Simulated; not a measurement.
Results of a calculation; reference values are marked as such.
Md, 101 electrons, occupied as [Rn] 5f13 7s2. Level of theory: scalar-relativistic Kohn-Sham, PBE, spin-unpolarised, spherical densities, finite nucleus; Fermi nuclear charge, rms radius 5.89 fm (estimated from 0.836 A^(1/3) + 0.57 fm) (a radial shooting solver on a logarithmic mesh with Libxc functionals).

Unscreened Slater integrals over Kohn-Sham orbitals (cm^-1).

integral    value
F0(7s,7s)   52026
F0(7s,5f)   66920
G3(7s,5f)  3089.3
F0(7s,6p)   65080
G1(7s,6p)  6190.5
F0(7s,6s)   66440
G0(7s,6s)  2027.3
F0(5f,5f)  185540
F2(5f,5f)   90541
F4(5f,5f)   58776
F6(5f,5f)   43059
F0(5f,6p)  142400
F2(5f,6p)   60520
G2(5f,6p)   38822
G4(5f,6p)   28469
F0(5f,6s)  169190
G3(5f,6s)   51336
F0(6p,6p)  124690
F2(6p,6p)   67667
F0(6p,6s)  138540
G1(6p,6s)   82863
F0(6s,6s)  160540

Derived for the open shells (J is the average intra-shell exchange parameter used in DFT+U). 5f: F4/F2 = 0.649, F6/F2 = 0.476, J = (286 F2 + 195 F4 + 250 F6)/6435 = 7478 cm^-1.

Timing: the run behind this took 0.15 s on one thread (processor not recorded).
